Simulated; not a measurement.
The numbers below are computed, except where a source is named.
Species: Cm II. Configuration: [Rn] 5f7 7s2.

Level of theory: Dirac Kohn-Sham, PBE, spin-unpolarised, spherical densities, point nucleus; open shells are shared between the two j in proportion to 2j + 1 (a radial shooting solver on a logarithmic mesh with Libxc functionals).

Energy parts (hartree):
total: -31366.1873
kinetic: 39504.4058
electron-nucleus: -81934.6473
Hartree: 11582.3705
exchange-correlation: -518.3164

Orbitals (lengths in bohr, moments of r in powers of bohr; r(max) is where P^2 peaks; r(90%) holds 90 % of the orbital's charge):
1s1/2: occ. 2; eigenvalue (hartree) -4727.819; r(max) 0.007484; r(90%) 0.0238; <r^2> 0.0002309
2s1/2: occ. 2; eigenvalue (hartree) -897.7816; r(max) 0.04538; r(90%) 0.0839; <r^2> 0.003379
2p1/2: occ. 2; eigenvalue (hartree) -866.4959; r(max) 0.03200; r(90%) 0.0724; <r^2> 0.002308
2p3/2: occ. 4; eigenvalue (hartree) -692.1345; r(max) 0.04148; r(90%) 0.0868; <r^2> 0.003469
3s1/2: occ. 2; eigenvalue (hartree) -230.0025; r(max) 0.1284; r(90%) 0.204; <r^2> 0.02191
3p1/2: occ. 2; eigenvalue (hartree) -215.8541; r(max) 0.1186; r(90%) 0.196; <r^2> 0.01961
3p3/2: occ. 4; eigenvalue (hartree) -175.2228; r(max) 0.1373; r(90%) 0.223; <r^2> 0.02568
3d3/2: occ. 4; eigenvalue (hartree) -153.3508; r(max) 0.1053; r(90%) 0.199; <r^2> 0.01916
3d5/2: occ. 6; eigenvalue (hartree) -145.3230; r(max) 0.1102; r(90%) 0.206; <r^2> 0.02076
4s1/2: occ. 2; eigenvalue (hartree) -60.36070; r(max) 0.2853; r(90%) 0.427; <r^2> 0.1007
4p1/2: occ. 2; eigenvalue (hartree) -53.92000; r(max) 0.2809; r(90%) 0.429; <r^2> 0.09996
4p3/2: occ. 4; eigenvalue (hartree) -43.09938; r(max) 0.3167; r(90%) 0.482; <r^2> 0.1265
4d3/2: occ. 4; eigenvalue (hartree) -33.01162; r(max) 0.3038; r(90%) 0.486; <r^2> 0.1245
4d5/2: occ. 6; eigenvalue (hartree) -31.05383; r(max) 0.3139; r(90%) 0.502; <r^2> 0.1327
4f5/2: occ. 6; eigenvalue (hartree) -17.77236; r(max) 0.2643; r(90%) 0.501; <r^2> 0.1232
4f7/2: occ. 8; eigenvalue (hartree) -17.24376; r(max) 0.2686; r(90%) 0.509; <r^2> 0.1271
5s1/2: occ. 2; eigenvalue (hartree) -13.96826; r(max) 0.5860; r(90%) 0.865; <r^2> 0.4210
5p1/2: occ. 2; eigenvalue (hartree) -11.39162; r(max) 0.6006; r(90%) 0.903; <r^2> 0.4532
5p3/2: occ. 4; eigenvalue (hartree) -8.69806; r(max) 0.6732; r(90%) 1.02; <r^2> 0.5736
5d3/2: occ. 4; eigenvalue (hartree) -4.95023; r(max) 0.7191; r(90%) 1.15; <r^2> 0.7081
5d5/2: occ. 6; eigenvalue (hartree) -4.54841; r(max) 0.7423; r(90%) 1.19; <r^2> 0.7585
6s1/2: occ. 2; eigenvalue (hartree) -2.33488; r(max) 1.234; r(90%) 1.91; <r^2> 2.021
6p1/2: occ. 2; eigenvalue (hartree) -1.57220; r(max) 1.339; r(90%) 2.15; <r^2> 2.518
6p3/2: occ. 4; eigenvalue (hartree) -1.13149; r(max) 1.539; r(90%) 2.52; <r^2> 3.423
5f5/2: occ. 3; eigenvalue (hartree) -0.55718; r(max) 0.9100; r(90%) 1.93; <r^2> 1.772
5f7/2: occ. 4; eigenvalue (hartree) -0.50556; r(max) 0.9282; r(90%) 1.99; <r^2> 1.893
7s1/2: occ. 2; eigenvalue (hartree) -0.38617; r(max) 3.078; r(90%) 5.01; <r^2> 13.54

The highest occupied level is 7s1/2 at -10.508 eV. Summed over all electrons, <r^2> = 78.53 bohr^2, which gives a Langevin (diamagnetic) susceptibility term of -62.2 x 10^-6 cm^3/mol. The density falls to 0.001 e/bohr^3 at r = 4.81 bohr.

Time and hardware: the run behind this took 0.2 s of wall time on one thread (processor not recorded).
